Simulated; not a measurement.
Mt, 109 electrons, occupied as [Rn] 5f14 6d5 7s2 6f2 (a chosen configuration; the ground configuration is not known).

Method: Dirac Kohn-Sham, PBEsol, spin-unpolarised, spherical densities, finite nucleus; open shells fill j = l - 1/2 first; Fermi nuclear charge, rms radius 6.02 fm (estimated from 0.836 A^(1/3) + 0.57 fm); computed with a radial shooting solver on a logarithmic mesh with Libxc functionals.

Energy parts (eV):
part                       energy
total                 -1195656.26
kinetic                1656323.70
electron-nucleus      -3263354.31
Hartree                 429180.84
exchange-correlation    -17806.49

Orbitals (lengths in bohr, moments of r in powers of bohr):
orbital  occ.  eigenvalue (eV)   <1/r>
1s1/2       2        -177742.7   173.5
2s1/2       2        -35641.22   46.04
2p1/2       2        -34690.53   46.51
2p3/2       4        -25399.50   27.82
3s1/2       2        -9479.215   16.25
3p1/2       2        -9015.688   16.27
3p3/2       4        -6783.950   11.29
3d3/2       4        -6053.548   11.20
3d5/2       6        -5658.830   10.41
4s1/2       2        -2668.916   6.932
4p1/2       2        -2443.987   6.852
4p3/2       4        -1815.361   5.156
4d3/2       4        -1463.351   4.989
4d5/2       6        -1358.842   4.709
4f5/2       6        -895.8825   4.492
4f7/2       8        -865.4968   4.387
5s1/2       2        -678.9863   3.193
5p1/2       2        -580.1053   3.089
5p3/2       4        -404.1627   2.430
5d3/2       4        -259.7699   2.222
5d5/2       6        -234.4854   2.106
5f5/2       6         -67.0425   1.701
5f7/2       8         -62.1199   1.656
6s1/2       2        -126.1671   1.389
6p1/2       2         -92.2615   1.274
6p3/2       4         -58.4422  0.9929
6d3/2       4         -20.8012  0.7376
6d5/2       1         -18.1788  0.6890
6f5/2       2          -0.5900  0.1157
6f7/2       0          -0.5874  0.1151
7s1/2       2         -19.2861  0.5316
7p1/2       0         -11.8898  0.4480
7p3/2       0          -7.8847  0.3559
7d3/2       0          -2.2381  0.1916
7d5/2       0          -2.0936  0.1808

The highest occupied level is 6f5/2 at -0.590 eV. The configuration is held as typed, so some empty levels lie below it. Summed over all electrons, <r^2> = 305.7 bohr^2, which gives a Langevin (diamagnetic) susceptibility term of -242 x 10^-6 cm^3/mol. The electron density at the nucleus is 2.671e+07 e/bohr^3.

Time and hardware: the run behind this took 0.33 s (wall time) on one thread (processor not recorded).
